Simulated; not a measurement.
Reactions of `[CH3][GeH]([SH])[Cl]`.

Computed with an electronic-structure code on PBE0-D4/def2-TZVP structures; ΔE is electronic, products minus reactants. CBS: MP2 limit from def2 TZ/QZ plus the TZ coupled-cluster correction, frozen cores. This one scheme is used for every species. def2 core potentials past Kr. For Ge, I, Sn outer-core shells are correlated without core-valence functions, which leaves a few kJ/mol of doubt a bond. Scalar relativity is left out up to krypton. Each species was taken in one conformer, which may not be the lowest.

Order these by ΔE at CCSD(T)/CBS, lowest first. (Best estimate.)
A. `[CH3][GeH]([SH])[Cl]` + HCl → `[CH3][GeH]([Cl])[Cl]` + H₂S
B. `[CH3][GeH]([SH])[Cl]` + `COCI` → `[CH3][GeH2][SH]` + `COC(Cl)I`
C. `[CH3][GeH]([SH])[Cl]` + `[CH3][SnH]([OH])[SH]` → `C[O][SnH]([CH3])[SH]` + `[SH][GeH2][Cl]`
D. `[CH3][GeH]([SH])[Cl]` + `CCI` → `[SH][GeH2][Cl]` + `CC(C)I`
E. `[CH3][GeH]([SH])[Cl]` + H–F → `[CH3][GeH]([F])[SH]` + HCl
F. `[CH3][GeH]([SH])[Cl]` + `F[SiH3]` → `[CH3][GeH]([F])[Cl]` + `[SiH3]S`

A (-25.8 kJ/mol), E (+15.0 kJ/mol), D (+36.3 kJ/mol), F (+58.8 kJ/mol), C (+104.2 kJ/mol), B (+158.8 kJ/mol).

Largest T1 diagnostic: 0.013, for `C[O][SnH]([CH3])[SH]`.

Wall times of runs on species here: PBE0-D4/def2-TZVP vibrational analysis (16 runs), 1.2 s to 3.1 min each. They ran on 2 to 4 threads of various AMD EPYC, Arm Neoverse and Intel Xeon processors (where recorded), plus one NVIDIA H100 GPU for one of the runs. Some shared hosts and GPUs; development build.
